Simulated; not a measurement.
Results of a calculation; reference values are marked as such.
Task: Coulomb parameter of the 6d shell of the dubnium ion Db2+ in the model configuration [Rn] 5f14 6d1.5 7s1.5, as a second difference U = [E(n + 0.25) + E(n - 0.25) - 2 E(n)] / (0.25)^2 with all orbitals relaxed. "Bare": the charge of the atom changes with n. "Screened": the 7s shell takes up the change at fixed total charge, which measures U(6d,6d) + U(7s,7s) - 2 U(6d,7s). Level of theory: Dirac Kohn-Sham, PBE, spin-unpolarised, spherical densities, point nucleus; open shells are shared between the two j in proportion to 2j + 1 (a radial shooting solver on a logarithmic mesh with Libxc functionals). Estimate both.

Result: U(bare) = 9.594 eV, U(screened by 7s) = 0.339 eV.

Run times: 5 timed runs behind this needed 0.26 to 0.27 s of wall time each (median 0.26 s), on one thread (processor not recorded).
